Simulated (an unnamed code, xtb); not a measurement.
Species: TaH4, charge 0, multiplicity 2. The spin state was set by rule; other spins were not relaxed. SMILES: [TaH4]

Atoms: Ta1, H2, H3, H4, H5. Bonds: Ta1-H2, Ta1-H3, Ta1-H4, Ta1-H5.

Optimised bond lengths (Å) and angles (degrees) at several levels: GFN2-xTB with xtb; HF/def2-TZVP with the unnamed code; SVWN5/def2-TZVP with the unnamed code; r2SCAN/def2-TZVP with the unnamed code; PBE0/def2-TZVP with the unnamed code.

```json
[
 {"coordinate": "Ta1-H2", "GFN2-xTB": "1.758", "HF/def2-TZVP": "1.792", "SVWN5/def2-TZVP": "1.772", "r2SCAN/def2-TZVP": "1.772", "PBE0/def2-TZVP": "(withheld)"},
 {"coordinate": "H2-Ta1-H3", "GFN2-xTB": "109.4", "HF/def2-TZVP": "112.2", "SVWN5/def2-TZVP": "110.7", "r2SCAN/def2-TZVP": "111.0", "PBE0/def2-TZVP": "(withheld)"},
 {"coordinate": "H2-Ta1-H4", "GFN2-xTB": "109.3", "HF/def2-TZVP": "104.1", "SVWN5/def2-TZVP": "107.0", "r2SCAN/def2-TZVP": "106.4", "PBE0/def2-TZVP": "(withheld)"}
]
```

Q: Some entries are withheld; supply them.

A: 
- Ta1-H2, PBE0/def2-TZVP: 1.771
- H2-Ta1-H3, PBE0/def2-TZVP: 111.1
- H2-Ta1-H4, PBE0/def2-TZVP: 106.3
